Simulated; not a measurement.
A run for the program: U-CCSD(T)/cc-pVDZ on CH7BO (SMILES B.CO), a point of a bond scan (R = 3.866 Å).

Input:
```yaml
crystal:
  periodic: [false, false, false]
  atoms:
    - {symbol: B, position_ang: [-1.28611988, -0.28226330, -0.59952061]}
    - {symbol: H, position_ang: [-2.63855770, -1.78545690, 2.69556995]}
    - {symbol: H, position_ang: [-1.57222308, 0.87008854, -0.78464485]}
    - {symbol: H, position_ang: [-1.36847053, -1.00157758, -1.55995354]}
    - {symbol: C, position_ang: [0.79499323, 0.50931262, 0.81305449]}
    - {symbol: O, position_ang: [0.36802072, -0.21634537, -0.36034185]}
    - {symbol: H, position_ang: [0.34598128, 0.07549343, 1.70621179]}
    - {symbol: H, position_ang: [0.43840375, 1.52556409, 0.67830031]}
    - {symbol: H, position_ang: [1.88229508, 0.49119923, 0.86493252]}
    - {symbol: H, position_ang: [0.69924440, -1.12255278, -0.33303041]}
basis:
  gaussian:
    orbitals: cc-pVDZ
correlation: {method: ccsd_t, electrons: outside_noble_gas}
scf: {omitted_lower_state_checks: [cluster_reference]}
magnetization: {spin_polarized: true, initial_magnetization: 0}
```

Problem. Predict the final total energy.

Solution. -141.7964 hartree (reference determinant -141.3203, T1 diagnostic 0.011). Its determinant has ⟨S²⟩ = 0.99, a mixture of spin states.

Problem. How many basis functions does it have, and what does it roughly cost on one machine?

Solution. 77 functions; very roughly 15 core-seconds.
